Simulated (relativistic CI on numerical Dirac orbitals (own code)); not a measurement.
**Fl43+: computed level list**

Computed by Dirac-Coulomb-Breit CI, KLI orbitals optimised for each configuration, model QED (radiative potential, 1s self-energy scaled to tabulated hydrogen-like ionisation energies up to Z = 110 and extrapolated), unscaled Slater integrals (own radial code, finite nucleus).

Configuration list (outside the closed core [Kr] 4d10 4f14): 5s2.5p6.5d3, 5s2.5p6.5d2.5f, 5s2.5p5.5d4, 5s2.5p6.5d2.5g, 5s2.5p6.5d2.6s, 5s2.5p5.5d3.5f, 5s.5p6.5d4, 5s2.5p6.5d.5f.6s, 5s2.5p5.5d3.5g, 5s2.5p6.5d2.6p, 5s.5p6.5d3.5f, 5s2.5p6.5d.5f.5g, 5s2.5p6.5d.6s.6p, 5s2.5p6.5d2.6d, 5s.5p6.5d3.5g, 5s2.5p6.5d2.7s, 5s2.5p6.5d2.6g, 5s.5p6.5d3.6s, 5s2.5p6.5d2.7d, 5s2.5p6.5d2.8s, 5s2.5p6.5d2.8d, 5s2.5p6.5d.5f2, 5s2.5p6.5f3, 5s2.5p6.5f2.5g, 5s2.5p6.5f2.6s, 5s2.5p5.5d.5f3, 5s2.5p6.5d.6s2, 5s2.5p6.5f.6s2, 5s2.5p6.5g.6s2, 5s2.5p5.5d.5f.6s2, 5s2.5p6.5d.6p2, 5s2.5p6.5f.6p2, 5s2.5p6.5g.6p2, 5s2.5p6.6s.6p2, 5s2.5p5.5d.5f.6p2. Double excitations out of closed p, d and f shells are left out; levels of such configurations are missing from the list, as are those of other unlisted configurations, and high levels can miss mixing partners. These lack a partner that the ground configuration has and come out too high: 5s2.5p5.5d3.5g, 5s2.5p6.5d2.6p, 5s.5p6.5d3.5f, 5s2.5p6.5d2.6d, 5s.5p6.5d3.5g.

The lowest level is 5s2.5p6.5d3 2D_3/2, with 42 % of that term; Hund's rules for 5s2.5p6.5d3 give 4F with J = 3/2, of which the calculation keeps J, while another term leads.

| No. | Configuration | Term | J | E (eV) | % | Next component (%) |
| --- | --- | --- | --- | --- | --- | --- |
| 1 | 5s2.5p6.5d3 | 2D | 3/2 | 0.000 | 42 | 39 4F |
| 2 | 5s2.5p6.5d3 | 4F | 5/2 | 41.967 | 78 | 19 2D |
| 3 | 5s2.5p6.5d3 | 4P | 3/2 | 43.784 | 38 | 34 4F |
| 4 | 5s2.5p6.5d3 | 2H | 9/2 | 45.649 | 49 | 40 2G |
| 5 | 5s2.5p6.5d3 | 4P | 1/2 | 45.792 | 55 | 44 2P |
| 6 | 5s2.5p6.5d3 | 2G | 7/2 | 45.804 | 50 | 26 4F |
| 7 | 5s2.5p6.5d3 | 2D | 5/2 | 54.204 | 51 | 25 2F |
| 8 | 5s2.5p6.5d3 | 4F | 7/2 | 87.095 | 72 | 25 2G |
| 9 | 5s2.5p6.5d3 | 4F | 9/2 | 89.015 | 47 | 39 2H |
| 10 | 5s2.5p6.5d3 | 4P | 3/2 | 90.489 | 40 | 36 2D |
| 11 | 5s2.5p6.5d3 | 4P | 5/2 | 91.522 | 48 | 29 2D |
| 12 | 5s2.5p6.5d3 | 2P | 1/2 | 91.542 | 55 | 44 4P |
| 13 | 5s2.5p6.5d3 | 2H | 11/2 | 92.296 | 99 | 1 5s2.5p5.5d3.5f 2H |
| 14 | 5s2.5p6.5d3 | 2F | 7/2 | 95.147 | 74 | 24 2G |
| 15 | 5s2.5p6.5d3 | 2F | 5/2 | 95.242 | 44 | 43 2D |
| 16 | 5s2.5p6.5d3 | 2D | 3/2 | 102.691 | 84 | 11 2P |
| 17 | 5s2.5p6.5d3 | 2G | 9/2 | 134.208 | 47 | 42 4F |
| 18 | 5s2.5p6.5d3 | 2P | 3/2 | 138.690 | 45 | 36 2D |
| 19 | 5s2.5p6.5d3 | 2D | 5/2 | 142.478 | 57 | 20 2F |
| 20 | 5p5.5d4(3P) | 4P° | 3/2 | 176.365 | 20 | 19 4D° |
| 21 | 5p5.5d4(3P) | 4D° | 5/2 | 215.210 | 28 | 23 6D° |
| 22 | 5p5.5d4(5D) | 4P° | 1/2 | 218.652 | 27 | 25 2P° |
| 23 | 5p5.5d4(3P) | 4D° | 7/2 | 219.065 | 24 | 23 2F° |
| 24 | 5p5.5d4(3P) | 2D° | 3/2 | 219.243 | 26 | 22 4F° |
| 25 | 5p5.5d4(3F) | 4F° | 9/2 | 219.256 | 27 | 22 4G° |
| 26 | 5p5.5d4(3F) | 4G° | 11/2 | 221.518 | 30 | 29 2H° |
| 27 | 5p5.5d4(1G) | 2G° | 7/2 | 222.151 | 22 | 21 2F° |
| 28 | 5p5.5d4(1G) | 2F° | 5/2 | 224.033 | 23 | 22 4F° |
| 29 | 5p5.5d4(3F) | 4D° | 3/2 | 225.692 | 22 | 18 4P° |
| 30 | 5p5.5d4(3F) | 4D° | 5/2 | 226.835 | 24 | 18 4F° |
| 31 | 5p5.5d4(3F) | 2G° | 9/2 | 228.364 | 32 | 21 4F° |
| 32 | 5p5.5d4(3D) | 2F° | 7/2 | 229.428 | 25 | 24 4F° |
| 33 | 5p5.5d4(1G) | 2F° | 5/2 | 232.980 | 32 | 28 4G° |
| 34 | 5p5.5d4(1F) | 2D° | 3/2 | 237.061 | 33 | 25 4F° |
| 35 | 5p5.5d4(5D) | 4D° | 1/2 | 237.305 | 33 | 28 2P° |
| 36 | 5p5.5d4(5D) | 6D° | 7/2 | 258.075 | 29 | 17 6F° |
| 37 | 5p5.5d4(5D) | 6D° | 9/2 | 258.832 | 26 | 14 4H° |
| 38 | 5d2(3F).5f | 4H° | 7/2 | 258.852 | 41 | 38 2G° |
| 39 | 5d2(3F).5f | 4I° | 9/2 | 259.515 | 52 | 31 2H° |
| 40 | 5p5.5d4(5D) | 6D° | 3/2 | 260.291 | 22 | 19 2P° |
| 41 | 5p5.5d4(5D) | 4P° | 1/2 | 260.808 | 33 | 28 4D° |
| 42 | 5p5.5d4(3F) | 4G° | 11/2 | 261.511 | 34 | 22 4H° |
| 43 | 5p5.5d4(5D) | 4F° | 5/2 | 262.304 | 24 | 23 6P° |
| 44 | 5p5.5d4(3D) | 4D° | 7/2 | 262.504 | 29 | 18 4F° |
| 45 | 5p5.5d4(3F) | 4D° | 5/2 | 263.228 | 36 | 13 4F° |
| 46 | 5p5.5d4(3H) | 4I° | 13/2 | 263.850 | 45 | 44 4H° |
| 47 | 5p5.5d4(3H) | 4H° | 9/2 | 264.664 | 26 | 19 4F° |
| 48 | 5p5.5d4(3G) | 4G° | 11/2 | 264.763 | 30 | 26 2I° |
| 49 | 5p5.5d4(3G) | 4F° | 7/2 | 264.945 | 27 | 24 4G° |
| 50 | 5p5.5d4(3D) | 4P° | 3/2 | 264.966 | 26 | 23 4F° |
| 51 | 5p5.5d4(3F) | 4F° | 5/2 | 265.614 | 21 | 20 2D° |
| 52 | 5p5.5d4(1I) | 2K° | 15/2 | 265.647 | 54 | 46 4I° |
| 53 | 5p5.5d4(3F) | 2G° | 9/2 | 265.974 | 27 | 25 4G° |
| 54 | 5p5.5d4(3P) | 4D° | 7/2 | 266.666 | 21 | 20 2G° |
| 55 | 5p5.5d4(1G) | 2H° | 11/2 | 266.725 | 46 | 15 4H° |
| 56 | 5p5.5d4(1G) | 2G° | 9/2 | 267.734 | 31 | 24 4G° |
| 57 | 5d2(1D).5f | 2P° | 1/2 | 268.027 | 37 | 19 4D° |
| 58 | 5p5.5d4(1G) | 2F° | 5/2 | 268.236 | 38 | 19 4G° |
| 59 | 5p5.5d4(1I) | 2I° | 13/2 | 269.461 | 56 | 28 4H° |
| 60 | 5p5.5d4(3P) | 4D° | 7/2 | 269.606 | 29 | 17 2F° |
| 61 | 5p5.5d4(3F) | 4F° | 3/2 | 269.973 | 31 | 27 2D° |
| 62 | 5d2(1S).5f | 2F° | 5/2 | 270.167 | 36 | 28 4G° |
| 63 | 5p5.5d4(3F) | 4G° | 11/2 | 272.170 | 46 | 23 2H° |
| 64 | 5p5.5d4(3D) | 2D° | 3/2 | 272.662 | 32 | 18 4F° |
| 65 | 5p5.5d4(1G) | 2F° | 5/2 | 273.868 | 25 | 17 4F° |
| 66 | 5p5.5d4(3H) | 2H° | 9/2 | 273.978 | 25 | 20 4F° |
| 67 | 5p5.5d4(3F) | 4D° | 1/2 | 274.908 | 59 | 14 2P° |
| 68 | 5p5.5d4(3F) | 4D° | 3/2 | 275.382 | 27 | 21 4F° |
| 69 | 5p5.5d4(3P) | 2D° | 5/2 | 275.544 | 24 | 23 2F° |
| 70 | 5p5.5d4(3P) | 4D° | 7/2 | 276.558 | 24 | 20 2F° |

Energies count from the lowest computed level; ° marks odd parity. Percentages are summed over parent terms; the parents shown are those of the largest component, closed shells are left out there.

The mean weight of the leading LS term, summed over parents, in these 70 levels is 38 %, and that of the leading jj configuration (from the same eigenvectors) 94 %, so jj coupling describes them better and the LS labels are nominal.

At this charge energies of transitions that change n are usually good to better than 1 %, and those within a shell (Δn = 0) to a few per cent.

LS names give the leading component of a level, which can be under half, so a name can repeat, a term be missing and a line seem to break the LS rules.

Timing: the run behind this took 14 s of wall time on one thread of Arm Neoverse V2. The host was shared with other jobs, which can slow a run.
